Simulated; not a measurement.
Problem. At2+, 83 electrons, occupied as [Hg] 6p3. Calculated with a radial shooting solver on a logarithmic mesh with Libxc functionals: non-relativistic Kohn-Sham, exchange-only B88, spin-polarised, spherical densities, point nucleus; open shells are filled with parallel spins first (spin-orbit coupling, left out, can overturn this in heavy ions); relativity is left out, which matters for an element this heavy. Some entries of the table are withheld. Estimate them.

| orbital | occ. | eigenvalue (eV) | <r> (bohr) | <r^2> (bohr^2) |
|---|---|---|---|---|
| 1s up | 1 | -85180.51 | 0.01780 | 0.0004233 |
| 1s down | 1 | -85180.44 | 0.01780 | 0.0004233 |
| 2s up | 1 | -14497.39 | 0.07474 | 0.006544 |
| 2s down | 1 | -14497.37 | 0.07474 | 0.006544 |
| 2p up | 3 | -13983.05 | 0.06309 | 0.004816 |
| 2p down | 3 | -13983.00 | 0.06309 | 0.004816 |
| 3s up | 1 | -3530.287 | 0.1874 | 0.03999 |
| 3s down | 1 | -3530.254 | 0.1874 | 0.03999 |
| 3p up | 3 | -3283.320 | 0.1781 | 0.03664 |
| 3p down | 3 | -3283.278 | 0.1781 | 0.03664 |
| 3d up | 5 | -2821.979 | 0.1549 | 0.02797 |
| 3d down | 5 | -2821.940 | 0.1549 | 0.02797 |
| 4s up | 1 | -829.4438 | 0.4066 | 0.1860 |
| 4s down | 1 | -829.3750 | 0.4066 | 0.1860 |
| 4p up | 3 | -719.2872 | 0.4081 | 0.1887 |
| 4p down | 3 | -719.2130 | 0.4081 | 0.1887 |
| 4d up | 5 | -515.1591 | 0.4093 | 0.1928 |
| 4d down | 5 | -515.0809 | 0.4093 | 0.1927 |
| 4f up | 7 | -236.2874 | 0.4096 | 0.1983 |
| 4f down | 7 | -236.2042 | 0.4095 | 0.1982 |
| 5s up | 1 | -165.6982 | 0.8804 | 0.8666 |
| 5s down | 1 | -165.4943 | 0.8800 | 0.8655 |
| 5p up | 3 | -126.8212 | 0.9343 | 0.9812 |
| 5p down | 3 | -126.5944 | 0.9330 | 0.9779 |
| 5d up | 5 | -61.9428 | 1.108 | (1) |
| 5d down | 5 | -61.4990 | 1.099 | (2) |
| 6s up | 1 | -32.0243 | 2.116 | 4.994 |
| 6s down | 1 | -29.3350 | 2.098 | 4.932 |
| 6p up | 3 | -22.9512 | 2.425 | 6.587 |
| 6p down | 0 | -20.1042 | 2.446 | 6.753 |

Solution. 
(1) 5d up <r^2> (bohr^2): 1.405
(2) 5d down <r^2> (bohr^2): 1.379

Time and hardware: the calculation behind this took 0.45 s of wall time on one thread of Arm Neoverse N1. The host was shared with other jobs, which can slow a run.
